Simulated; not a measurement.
Fe II, 25 electrons, occupied as [Ar] 3d7 (not the ground configuration).

Calculated with a radial shooting solver on a logarithmic mesh with Libxc functionals: scalar-relativistic Kohn-Sham, PBE, spin-polarised, spherical densities, finite nucleus; open shells are filled with parallel spins first; Fermi nuclear charge, rms radius 3.7377 fm.

Energy parts (hartree):
part                       energy
total                 -1272.27293
kinetic                1287.47720
electron-nucleus      -3039.36274
Hartree                 535.30620
exchange-correlation    -55.69359

Orbitals (lengths in bohr, moments of r in powers of bohr; <r^-3> diverges for s and p1/2):
orbital  occ.  eigenvalue (hartree)  <r^-3>  <1/r>     <r^2>
1s up       1             -257.3115       -  25.98  0.004595
1s down     1             -257.3119       -  25.98  0.004595
2s up       1             -30.22295       -  5.557   0.08420
2s down     1             -30.17593       -  5.563   0.08401
2p up       3             -25.76373   480.5  5.452   0.06824
2p down     3             -25.72820   481.5  5.457   0.06805
3s up       1              -3.61372       -  1.738    0.7676
3s down     1              -3.50359       -  1.733    0.7711
3p up       3              -2.37102   58.88  1.593    0.8853
3p down     3              -2.26287   58.31  1.586    0.8934
3d up       5              -0.46021   4.591  1.168     1.915
3d down     2              -0.36543   4.303  1.124     2.255

The highest occupied level is 3d down at -9.944 eV. The electron density at the nucleus is 1.52e+04 e/bohr^3 (large components only). The density falls to 0.001 e/bohr^3 at r = 3.49 bohr. Summed over all electrons, <r^2> = 21.55 bohr^2, which gives a Langevin (diamagnetic) susceptibility term of -17.1 x 10^-6 cm^3/mol.

Run time: the calculation behind this needed 0.16 s (wall time) on one thread (processor not recorded).
